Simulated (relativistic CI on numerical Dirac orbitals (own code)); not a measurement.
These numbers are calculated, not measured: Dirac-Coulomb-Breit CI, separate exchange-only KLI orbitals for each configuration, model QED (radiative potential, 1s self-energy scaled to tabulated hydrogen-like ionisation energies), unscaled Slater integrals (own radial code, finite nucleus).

The strongest absorption lines from the ground level of an ion, among the configurations computed and to levels below about 5270 eV (vacuum wavelength in nm, gf): 0.25370 (1.3), 0.25381 (0.8), 0.25391 (0.44), 0.51238 (1.2), 0.52536 (1.1), 1.4269 (0.84), 1.4326 (0.53), 1.4334 (1.2).

(1) Which ion is it?
A. Og⁹⁸⁺
B. Rf⁸⁴⁺
C. Rg⁹¹⁺
D. Rf⁸⁶⁺

Results:

(1) B. Rf⁸⁴⁺ has 20 electrons and the ground level 3s²3p⁶3d² ³F2; the strongest line goes to 3s²3p⁵3d²4s ³G°3. The pattern of lines fixes the number of electrons, and along that sequence the line energies rise steadily with the charge (about as its square where n changes within one kind of shell, about linearly where n is kept but much faster in heavy ions where fine structure, which grows about as Z⁴, sets the gap, and irregularly where shells cross), which fixes Z. Configurations outside the model, such as inner-shell arrays, can give stronger lines. At this charge energies of transitions that change n are usually good to better than 1 %, and those within a shell (Δn = 0) to a few per cent.

LS names give the leading component of a level, which can be under half, so a name can repeat, a term be missing and a line seem to break the LS rules.

The run behind this needed 0.94 s of wall time on one thread of Arm Neoverse V2. The host was shared with other jobs, which can slow a run.
